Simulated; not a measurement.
Values are calculated unless marked as measured or tabulated.
Question: Coulomb parameter of the 6d shell of neutral seaborgium in the model configuration [Rn] 5f14 6d5 7s1, as a second difference U = [E(n + 0.25) + E(n - 0.25) - 2 E(n)] / (0.25)^2 with all orbitals relaxed. "Bare": the charge of the atom changes with n. "Screened": the 7s shell takes up the change at fixed total charge, which measures U(6d,6d) + U(7s,7s) - 2 U(6d,7s). Code: a radial shooting solver on a logarithmic mesh with Libxc functionals. Model: scalar-relativistic Kohn-Sham, SCAN, spin-unpolarised, spherical densities, finite nucleus; meta-GGA in the generalised Kohn-Sham scheme; Fermi nuclear charge, rms radius 5.97 fm (estimated from 0.836 A^(1/3) + 0.57 fm). Estimate both.

Answer: U(bare) = 6.944 eV, U(screened by 7s) = -0.020 eV, against the Slater integral F0(6d,6d) = 10.388 eV with frozen orbitals. The step up makes a negative ion, whose loosely bound charge lowers the bare value.

Run times: 5 timed runs behind this needed 0.14 s of wall time each, on one thread (processor not recorded).
